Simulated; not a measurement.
Values are calculated unless marked as measured or tabulated.
Initial-state core-level shifts of the actinium ion Ac2+ when its valence configuration changes from [Rn] 7s1. Code: a radial shooting solver on a logarithmic mesh with Libxc functionals. Model: Dirac Kohn-Sham, BLYP, spin-unpolarised, spherical densities, finite nucleus; open shells fill j = l - 1/2 first; Fermi nuclear charge, rms radius 5.6697 fm. Shifts are changes of the shell-averaged eigenvalues in eV (positive: less bound); the change of the density at the nucleus, which sets a Mossbauer isomer shift, is in e/bohr^3, on a base of 4.848e+06.

valence          2s      2p      4p      5p  density at nucleus
5f1          +5.179  +5.157  +5.395  +5.313              -237.1
6d0.5 7s0.5  +0.861  +0.860  +0.846  +0.834               -92.7
7p1          -0.891  -0.890  -0.896  -0.886              -150.2
6d1          +1.691  +1.690  +1.663  +1.642              -181.5
7s0.5 7p0.5  -0.448  -0.447  -0.450  -0.445               -74.4

Time and hardware: 6 timed runs behind this took 0.19 to 0.21 s of wall time each (median 0.2 s), on one thread (processor not recorded).
